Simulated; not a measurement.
A set of 12 reactions (group exchange), with CCSD(T)/CBS values in kJ/mol:

```tsv
reaction	ΔE
`N[SiH2][S][GeH3]` + `C=C` → `C=C[SiH2][S][GeH3]` + NH₃	46.1
`[SiH3]O[SiH2][SiH3]` + `[F][AlH][F]` → `[F][Al]([F])[SiH3]` + `[SiH3]O[SiH3]`	-14.4
`[OH][GeH]([OH])[GeH3]` + `OCS` → `[OH][GeH2][OH]` + `OC[S][GeH3]`	-22.2
`F[SiH](Cl)[NH][GeH3]` + `N=CS` → `N=[C](S)[GeH3]` + `N[SiH](F)Cl`	26.4
`NC(=O)[SiH2]Cl` + `C[SiH3]` → `C[SiH2]C(N)=O` + `[SiH3]Cl`	4.7
`F[SiH]([SiH3])O[SiH3]` + `C=C` → `C=C[SiH](F)O[SiH3]` + SiH₄	-23.5
`[OH][SbH][OH]` + `C[SiH3]` → `[OH][SbH][CH2][SiH3]` + H₂O	28.9
`CNC(=O)[SiH2]Cl` + `CN[SiH2]O` → `O[SiH2]N[SiH2]Cl` + `CNC(C)=O`	-143.4
`BC(F)(F)F` + `CC[SiH2]C` → `BC[SiH2]CC` + `FC(F)F`	-43.8
`N[SiH2]O[Si](N)(O)O` + `CC(C)=O` → `CC(=O)[SiH2]N` + `CO[Si](N)(O)O`	231.9
`Cl[CH](Cl)[InH2]` + `B[SiH2]C` → `B[SiH2][CH2][InH2]` + `ClCCl`	-12.5
`O[SiH](F)[SeH]` + BH₃ → `B[SiH](F)[SeH]` + H₂O	114.2
```

Program: an electronic-structure code. Geometries: PBE0-D4/def2-TZVP. ΔE: electronic, gas phase. CCSD(T)/CBS is the MP2 limit (def2-TZVPP, def2-QZVPP) plus CCSD(T) − MP2 in def2-TZVPP, frozen cores. This one scheme is used for every species. Functionals use def2-TZVPP. B3LYP here is the variant with VWN-RPA as its local correlation; programs differ in this. Elements past krypton have def2 core potentials. For Ge, In, Sb, Se outer-core shells are correlated without core-valence functions, which leaves a few kJ/mol of doubt a bond. Scalar relativity is left out up to krypton. One conformer a species, not always the lowest. Close contacts that the SMILES don't draw, and that count in the energies: Se···B 2.25 Å in `B[SiH](F)[SeH]`.

Problem. Give the mean, mean absolute and largest difference (level minus CCSD(T)/CBS, kJ/mol) for: r2SCAN-D4, B3LYP-D4, ωB97X-V, B2PLYP, B3LYP, HF/def2-TZVPP, MP2/def2-TZVPP, CCSD/def2-TZVPP, CCSD(T)/def2-TZVPP, HF/def2-QZVPP, MP2/def2-QZVPP, SCS-MP2/def2-QZVPP, MP2/CBS(def2), CCSD/CBS(def2). (Estimate.)

Solution. The program gave:
```
             level  mean  mean absolute  largest
         r2SCAN-D4   0.7            4.0    -14.5
          B3LYP-D4   2.7            3.8      9.7
           ωB97X-V   2.4            3.3     10.3
            B2PLYP   3.2            4.6     14.3
             B3LYP   4.9            7.7     22.4
     HF/def2-TZVPP   9.0           15.4     76.0
    MP2/def2-TZVPP  -1.5            3.5     -8.5
   CCSD/def2-TZVPP   1.0            2.7     11.0
CCSD(T)/def2-TZVPP  -0.4            1.0      3.3
     HF/def2-QZVPP   9.5           16.1     77.7
    MP2/def2-QZVPP  -1.2            3.2      8.4
SCS-MP2/def2-QZVPP   1.3            3.9     15.2
     MP2/CBS(def2)  -1.2            3.0      8.4
    CCSD/CBS(def2)   1.4            2.4     11.0
```

The largest T1 diagnostic in the set is 0.015, for `[OH][SbH][OH]` (customary mark 0.02).

CCSD(T)/CBS is a level of theory with its own doubt, and the functionals carry their triple-zeta basis error, so these figures describe this set and don't rank the functionals.

Wall-clock times of runs on species here (3 to 16 atoms): PBE0-D4/def2-TZVPP single point (45 runs), 0.2 to 13 s each on 2 to 4 threads, plus one NVIDIA H100 GPU for 5 of the runs; r2SCAN-D4/def2-TZVPP single point (45 runs), 0.45 to 14 s each on 2 to 4 threads, plus one NVIDIA H100 GPU for 5 of the runs; wB97X-V/def2-TZVPP single point (45 runs), 0.5 to 20 s each on 2 to 4 threads, plus one NVIDIA H100 GPU for 5 of the runs; MP2/def2-QZVPP single point (34 runs), 3.4 to 70 s each on 2 to 4 threads, plus one NVIDIA H100 GPU for 6 of the runs; PBE0-D4/def2-TZVP relaxation (45 runs), 0.8 s to 3.9 min each on 2 to 4 threads, plus one NVIDIA H100 GPU for 6 of the runs; PBE0-D4/def2-TZVP vibrational analysis (30 runs), 0.8 s to 6.4 min each on 2 to 4 threads, plus one NVIDIA H100 GPU for 2 of the runs. They ran on various AMD EPYC, Arm Neoverse and Intel Xeon processors (where recorded). Some hosts and some GPUs were shared, so the times are rough. The program was a development build.
